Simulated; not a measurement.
Polarisability of the neptunium ion Np2+, [Rn] 5f5, at imaginary frequency. All-electron calculation, non-relativistic Kohn-Sham, LB94 model potential, spin-polarised, spherical densities, point nucleus; open shells are filled with parallel spins first (spin-orbit coupling, left out, can overturn this in heavy ions); relativity is left out, which matters for an element this heavy. Program: a radial shooting solver on a logarithmic mesh with Libxc functionals. Response by self-consistent Sternheimer equations with the Hartree and adiabatic LDA kernel.

w (hartree),alpha1(iw) (bohr^3)
0.00266,12.22
0.0143,12.22
0.0360,12.18
0.0697,12.07
0.118,11.82
0.186,11.35
0.280,10.60
0.413,9.490
0.605,7.974
0.892,6.100
1.35,4.141
2.12,2.453
3.59,1.231
6.94,0.4687
17.5,0.1078

Static values: alpha1 = 12.22 bohr^3 (1.811 angstrom^3; uncoupled 25.29).

Cost: the calculation behind this took 2.2 s of wall time on one thread (processor not recorded).
